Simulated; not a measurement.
Reaction (redistribution): `[AgH]` + `BN=CSC` → `C[S][Ag]` + `BN=C`

Gas-phase electronic energies from the program, PBE0-D4/def2-TZVP geometries. CCSD(T)/CBS adds triple-zeta CCSD(T) − MP2 to the extrapolated MP2 energy (def2 sets, frozen cores). DFT in def2-TZVPP. Elements past krypton have def2 core potentials. For Ag outer-core shells are correlated without core-valence functions, which leaves a few kJ/mol of doubt a bond. One conformer a species, not always the lowest.

| level | ΔE (eV) |
| --- | --- |
| B2PLYP | -0.69 |
| PBE | -0.57 |
| MP2/def2-TZVPP | -0.64 |
| SCS-MP2/def2-QZVPP | -0.74 |

Question: What does CCSD(T)/CBS give? (Estimate.)

Answer: Computed: -0.73 eV. The listed levels differ from it by 0.04, 0.16, 0.09, -0.01 eV.

Largest T1 diagnostic among the species: 0.026, so the coupled-cluster value is less sure than usual.

From PBE to PBE0 (25 % exact exchange), in def2-TZVPP and without D4, ΔE moves by −0.08 eV. The D4 term adds +0.06 eV with B3LYP and +0.03 eV with PBE0; it sums over pairs of atoms, weighted by their polarisabilities, and B3LYP, whose exchange is more repulsive, gets the larger term. In def2-TZVPP, CCSD(T) changes the Hartree–Fock value by +0.34 eV (the triples alone add +0.06 eV) and MP2 changes it by +0.37 eV.

B3LYP here is the variant with VWN-RPA as its local correlation; programs differ in this.

CCSD(T)/CBS has its own doubt, a few kJ/mol and more with outer-core shells, so smaller differences from it don't rank the levels.

Wall times of runs on species here (2 to 11 atoms): PBE0-D4/def2-TZVPP single point (4 runs), 0.56 to 3.1 s each on 2 to 4 threads; PBE0-D4/def2-TZVP vibrational analysis (3 runs), 7.5 to 79 s each on 2 threads. They ran on AMD EPYC 7R13 or Arm Neoverse V1. The hosts were shared with other jobs. The program was a development build.
